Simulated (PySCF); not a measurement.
NICS in isomers of C5H9NOSi.

NICS = −σ at a ghost point: NICS(0) at the centroid of the ring atoms, NICS(1) 1 Å to either side along the normal of their mean plane, zz for the tensor component along that normal. Level: GIAO PBE0/pcSseg-1 (PySCF, non-relativistic, gas phase) on the GFN2-xTB geometries, one conformer each. Atom numbers follow the mapped SMILES.

Question: Order these rings by mean NICS(1)zz, lowest (most negative) first (ppm).
A. ring C3–C4–C5–Si7–N8 in `[CH2:1]=[CH:2][C@@H:3]1[CH2:4][C:5](=[O:6])[SiH2:7][NH:8]1`
B. ring Si3–C4–C5–C8 in `[CH2:1]=[N:2][Si@H:3]1[CH2:4][C@@H:5]([CH:6]=[O:7])[CH2:8]1`
C. ring C2–C3–C4–C5–C7–N8 in `[O:1]=[C:2]1[CH2:3][CH:4]=[C:5]([SiH3:6])[CH2:7][NH:8]1`
D. ring C2–C3–C4–O5–C6 in `[CH3:1][c:2]1[cH:3][cH:4][o:5][c:6]1[NH:7][SiH3:8]`
E. ring N4–C5–C6–C7–C8 in `[CH3:1][O:2][SiH2:3][n:4]1[cH:5][cH:6][cH:7][cH:8]1`

Answer: E (-29.8), D (-21.3), A (-2.6), C (-1.1), B (5.2).

```
                  SMILES                                                     ring  NICS(0)  NICS(1)  NICS(1)zz  HOMA  rms pucker (Å)  ring atoms with four or more neighbours
         CO[SiH2]n1cccc1        5-membered ring with N; formal bonds all aromatic    -12.9    -11.0      -29.8  0.83            0.00                                        0
         Cc1ccoc1N[SiH3]        5-membered ring with O; formal bonds all aromatic    -11.4     -8.9      -21.3  0.36            0.00                                        0
C=C[C@@H]1CC(=O)[SiH2]N1   5-membered ring with N and Si; formal bonds all single      0.7     -1.5       -2.6     –            0.14                                        3
     O=C1CC=C([SiH3])CN1  6-membered ring with N; formal bonds 1 double, 5 single     -0.9     -2.4       -1.1     –            0.21                                        2
C=N[Si@H]1C[C@@H](C=O)C1         4-membered ring with Si; formal bonds all single      4.0      1.0        5.2     –            0.05                                        4
```

NICS(0) gives another order. The isotropic NICS(1) gives another order. HOMA uses Krygowski's 1993 parameters; it is left out where a ring has a four-coordinate atom, a triple bond, no multiple bond or a kind of bond without parameters. NICS(1) and NICS(1)zz are means over the two faces.

Cost: 5 timed runs behind this (PBE0/pcSseg-1 NMR shielding; inputs of 17 atoms) took 40 to 57 s of wall time each (median 54 s), on one thread of Arm Neoverse N1 or Arm Neoverse V1. The machines were shared with other jobs.
